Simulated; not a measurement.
Results at the PBE0-D4/def2-TZVP geometry: HOMO energy (PBE/def2-TZVPP) -5.83 eV; HOMO–LUMO gap (B3LYP/def2-TZVPP) 4.77 eV; LUMO energy (ωB97M-V/def2-TZVPP) -0.06 eV.

Question: Which molecule gave them?
A. `F[CH]1[SiH2][Al]1[F]`
B. `F[Si]1(F)[CH2][AlH]1`
C. `N=CC=S`
D. `N/C=C/C=O`

Answer: A. The others give `F[Si]1(F)[CH2][AlH]1`: -5.50, 4.00, -0.48; `N/C=C/C=O`: -5.10, 5.53, 1.43; `N=CC=S`: -5.96, 3.31, -1.29.

B3LYP here is the variant with VWN-RPA as its local correlation; programs differ in this.

Wall times of runs on species here: PBE0-D4/def2-TZVP vibrational analysis (4 runs), 80 s to 5.4 min each. They ran on 2 threads of various Arm Neoverse and Intel Xeon processors. Shared hosts; development build.
